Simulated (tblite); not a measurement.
All values are computed: GFN2-xTB (tblite) harmonic vibrations without scaling, gas phase. The method is semi-empirical: single wavenumbers can be off by several per cent or more. Modes of hydrogen on phosphorus can be 10 to 20 % off. One conformer each. Thermal functions are those of the rigid rotor and harmonic oscillator, without mixing of conformers.

Problem. Order these by their ideal-gas entropy at 500 K and 1 bar, highest first (J/(mol K)).
A. `O=C(F)c1cc2ccccc2o1`
B. `C#CC[P@@+](C)(CC)CC=C`
C. `C=C[PH2+]C`
D. `C[P@H+](CC(F)(F)F)C1CC1`
E. `C[PH2+]CCC#N`
F. `CP(CP)C(F)(F)F`

Solution. B (642.2), D (579.3), F (533.0), A (497.9), E (449.6), C (386.6).

```csv
SMILES,atoms,mass (u),symmetry number,modes under 300 cm⁻¹,ZPE (kJ/mol),S translation (J/(mol K)),S rotation,S vibration,S,Cp
C#CC[P@@+](C)(CC)CC=C,26,155.10,1,14,569.1,182.5,133.3,326.4,642.2,325.7
C[P@H+](CC(F)(F)F)C1CC1,21,171.06,1,9,413.4,183.7,133.6,262.0,579.3,280.6
CP(CP)C(F)(F)F,15,162.00,1,9,249.0,183.1,130.9,219.1,533.0,221.2
O=C(F)c1cc2ccccc2o1,17,164.03,1,5,302.3,183.2,133.6,181.0,497.9,235.5
C[PH2+]CCC#N,15,102.05,1,6,309.2,177.3,121.3,151.1,449.6,187.5
C=C[PH2+]C,12,75.04,1,3,251.0,173.5,112.1,101.1,386.6,146.1
```

Entropies and Cp are for 500 K and 1 bar.

Run times: 4 of the runs behind this (GFN2-xTB harmonic vibrations; inputs of 12 to 21 atoms) took 0.33 to 0.75 s of wall time each, on one thread of various Arm Neoverse and Intel Xeon processors. The hosts were shared with other jobs, which can slow a run.
